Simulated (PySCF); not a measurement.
SMILES c1ccc2occc2c1 (C8H6O) (GFN2-xTB optimised geometry):

```
15

C      2.212    -0.095     0.000
C      1.715    -1.400     0.000
C      0.358    -1.656     0.000
C     -0.489    -0.558     0.000
O     -1.843    -0.558     0.000
C     -2.224     0.741     0.000
C     -1.171     1.590     0.000
C     -0.004     0.765     0.000
C      1.370     0.995     0.000
H      3.281     0.056     0.000
H      2.408    -2.227     0.000
H     -0.034    -2.660     0.000
H     -3.281     0.925     0.000
H     -1.206     2.660     0.000
H      1.758     2.003     0.000
```

Calculation: CAM-B3LYP/def2-TZVP run with PySCF.

Problem. What are the frontier orbital energies and the dipole moment?

Solution. HOMO-2 -9.92 eV, HOMO-1 -8.16 eV, HOMO -7.63 eV, LUMO 0.40 eV, LUMO+1 1.32 eV; dipole moment 0.74 D.

On the same geometry PySCF 2.14.0 with PBE/def2-TZVP gives HOMO-2 -7.32 eV, HOMO-1 -5.98 eV, HOMO -5.54 eV, LUMO -1.49 eV, LUMO+1 -0.71 eV; dipole moment 0.66 D.

Meta-Löwdin charges at CAM-B3LYP/def2-TZVP: C1 -0.13, C2 -0.12, C3 -0.15, C4 0.19, O5 -0.26, C6 0.06, C7 -0.20, C8 -0.03, C9 -0.13, H10 0.12, H11 0.12, H12 0.13, H13 0.14, H14 0.13, H15 0.12.
